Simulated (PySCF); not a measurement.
Spinor energies of Cf⁵²⁺ (californium, charge +52)

Start: [Kr] 4d10. Calculated with PySCF 2.14 in an uncontracted even-tempered set (16 s from 8 bohr⁻², ratio 2.8; 14 p from 10 bohr⁻², ratio 2.8; 9 d from 10 bohr⁻², ratio 2.8; 3 f from 46 bohr⁻², ratio 3): generalised Hartree-Fock with the X2C-1e Hamiltonian and a Gaussian nucleus; one run each with spin-orbit coupling (SO) switched off, then screened by Boettger's factors.

```csv
spinor shell,electrons,"ε, spin-free (eV)","ε, screened SO (eV)",weight of nominal j (screened SO),"rms radius, screened SO (bohr)"
1s1/2,2,-138443.0,-138325.6,1.000,0.0138
2s1/2,2,-28815.8,-28779.0,1.000,0.0561
2p1/2,2,-23944.2,-27878.7,1.000,0.0467
2p3/2,4,-23944.2,-22619.1,1.000,0.0571
3s1/2,2,-9400.2,-9388.7,1.000,0.143
3p1/2,2,-8042.7,-8982.3,1.000,0.135
3p3/2,4,-8042.7,-7714.7,1.000,0.155
3d3/2,4,-6955.0,-7100.9,1.000,0.133
3d5/2,6,-6955.0,-6852.2,1.000,0.138
4s1/2,2,-4139.8,-4136.0,1.000,0.295
4p1/2,2,-3648.3,-3952.6,1.000,0.291
4p3/2,4,-3648.3,-3539.8,1.000,0.329
4d3/2,4,-3219.4,-3266.0,1.000,0.310
4d5/2,6,-3219.4,-3186.5,1.000,0.319
```

```csv
quantity,spin-free,screened SO
E (hartree),-31003.32970,-31136.10977
M_J,0,0
⟨J²⟩,0.000,0.000
⟨L²⟩,0.000,0.320
⟨S²⟩,0.000,0.320
```

Breit and QED terms are absent; they matter most for the inner s and p1/2 levels.

Densities and radii are taken from the X2C orbitals without a picture-change correction, which distorts them close to the nucleus.

Without spin-orbit coupling the j labels of p, d and f shells carry no meaning; the spin-free column gives the mean over the occupied spinors of each nl shell.
